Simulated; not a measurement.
Trial structure: [disilazane]+, multiplicity 2.

```xyz
10

Si     1.4448    -0.2459     0.3949
N      0.0946    -0.1027    -0.5838
Si    -1.5077     0.3835    -0.1025
H      2.5829    -0.4416    -0.5972
H      1.6231     0.9461     1.1701
H      1.4741    -1.4747     1.2935
H      0.1080    -0.5969    -1.4759
H     -2.2058    -0.6486     0.6378
H     -2.2566     0.6200    -1.4044
H     -1.3574     1.5608     0.6676
```
Charge +1, spin multiplicity 2.

Q: Does this structure survive relaxation with B3LYP (VWN5)/def2-TZVP, unrestricted, and what comes out?

A: After 14 energy evaluations the energy has fallen by 0.68 eV and the intended bonds are there. The end point (C2v): probably a shallow saddle point (42i cm⁻¹; another run reaches a lower structure with the same bonds). The lowest imaginary mode moves mainly H6, H9, H4, H8, H5. The symmetry of the start probably held the run here.
Followed downhill from there, the structure relaxes by a further 0.002 eV and now the bonds are those of the previous point (now against before: another conformation, H–Si–N–Si torsions 14/105/138° against 1/121/122°). The end point (C2): minimum.

Final geometry:
```xyz
10

Si     1.5940    -0.2416     0.4169
N     -0.0355    -0.4465    -0.3682
Si    -1.5724     0.5133    -0.1932
H      2.3767     0.3316    -0.7063
H      1.3830     0.6857     1.5352
H      2.0207    -1.6074     0.7683
H     -0.0987    -1.2364    -1.0177
H     -2.3820    -0.4034     0.6477
H     -2.0981     0.6409    -1.5638
H     -1.1879     1.7606     0.4784
```

No other multiplicity that converged ends lower. At the end point <S²> = 0.76. Bonds are judged by distance (1.2 times the sum of covalent radii, 1.32 for bridging hydrogen, 1.5 where pieces are held stiffly; atoms across a flat four-ring of two O, N, S or halogen bridges, and doubly bridged s-block atoms, are not joined).
